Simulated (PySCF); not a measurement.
This PySCF input asks for the NMR shieldings of SMILES C[C@@H]1CC[As](C)C1, C6H13As; the geometry comes from PBE0-D3(BJ)/def2-SVP.

```python
import basis_set_exchange as bse
import numpy as np
from pyscf import gto, dft
from pyscf.prop import nmr

atoms = """
C    -2.214182    0.212281   -0.759703
C    -1.017693   -0.730578   -0.679550
C    -0.506068   -0.897178    0.756033
C     0.162096    0.401687    1.198504
As    1.154277    1.094287   -0.380096
C     2.784237    0.016672   -0.131407
C     0.160153   -0.215571   -1.515596
H    -3.029689   -0.117851   -0.097563
H    -1.944241    1.241012   -0.469896
H    -2.609893    0.259256   -1.785890
H    -1.335406   -1.716334   -1.063544
H     0.233118   -1.716535    0.776193
H    -1.320722   -1.194558    1.438686
H     0.850471    0.267193    2.045753
H    -0.577870    1.159401    1.498345
H     2.552699   -1.021440    0.150111
H     3.361520    0.013515   -1.067858
H     3.406828    0.474092    0.651523
H    -0.170574    0.255521   -2.453262
H     0.851941   -1.030647   -1.776515
"""
names = dict.fromkeys(["C", "As", "H"], "pcSseg-1")
basis = {el: gto.basis.parse(bse.get_basis(n, elements=[el], fmt="nwchem")) for el, n in names.items()}
mol = gto.M(atom=atoms, basis=basis, charge=0, verbose=0)
mf = dft.RKS(mol, xc="HYB_GGA_XC_WP04")
mf.grids.level = 2
mf.grids.alignment = dft.numint.BLKSIZE   # the property module wants whole blocks of grid points
mf.conv_tol = 1e-9
mf.kernel()

calc = nmr.RKS(mf)   # GIAO
C = mf.mo_coeff
Co = C[:, mf.mo_occ > 0]
resp = mf.gen_response(singlet=True, hermi=2)
def vind(x):   # induced exchange potential for any number of trial vectors
    d = np.einsum("pi,xij,qj->xpq", C, 2 * x.reshape(-1, C.shape[1], Co.shape[1]), Co, optimize=True)
    return np.einsum("xpq,pi,qj->xij", resp(d - d.transpose(0, 2, 1)), C, Co, optimize=True).ravel()
mo1, _ = nmr.rhf.solve_mo1(calc, with_cphf=vind)
sigma = calc.kernel(mo1)
for i, s in enumerate(sigma):   # ppm
    w = np.linalg.eigvalsh((s + s.T) / 2)
    print("%2d %-2s iso %8.1f  s11 %8.1f  s22 %8.1f  s33 %8.1f" % (i, mol.atom_pure_symbol(i), w.mean(), *w))
```

Task: Give the expected output.

Result: 
```
 0 C  iso    149.8  s11    127.8  s22    148.5  s33    173.0
 1 C  iso    130.0  s11    104.3  s22    138.8  s33    147.0
 2 C  iso    134.1  s11    105.8  s22    139.4  s33    157.0
 3 C  iso    143.2  s11    119.9  s22    144.0  s33    165.7
 4 As iso   1234.3  s11   1068.0  s22   1262.8  s33   1372.2
 5 C  iso    157.3  s11    140.9  s22    156.2  s33    174.9
 6 C  iso    132.7  s11    107.9  s22    135.3  s33    154.9
 7 H  iso     30.9  s11     26.3  s22     28.2  s33     38.2
 8 H  iso     30.9  s11     26.2  s22     31.1  s33     35.3
 9 H  iso     30.7  s11     26.4  s22     28.2  s33     37.6
10 H  iso     29.4  s11     25.6  s22     26.7  s33     36.0
11 H  iso     30.0  s11     25.8  s22     28.1  s33     36.2
12 H  iso     29.9  s11     25.2  s22     27.6  s33     37.0
13 H  iso     30.4  s11     25.8  s22     28.2  s33     37.2
14 H  iso     30.2  s11     25.8  s22     27.7  s33     37.1
15 H  iso     30.7  s11     25.5  s22     30.2  s33     36.5
16 H  iso     30.9  s11     26.2  s22     27.8  s33     38.7
17 H  iso     30.9  s11     26.1  s22     27.4  s33     39.2
18 H  iso     30.1  s11     25.6  s22     28.6  s33     36.1
19 H  iso     30.5  s11     25.3  s22     29.4  s33     36.7
```

These numbers come from an equivalent density-fitted implementation of the same equations, which agrees with the script to about 0.01 ppm for H and up to a few tenths of a ppm for heavy atoms, so last digits may differ.

Relativistic effects, spin–orbit coupling among them, are left out; they matter for As and for the light atoms bonded to it.

Size and cost of the density-fitted run: 208 basis functions, 37 s wall time on 1 thread of an Arm Neoverse V1, shared host; peak memory 1.1 GiB.
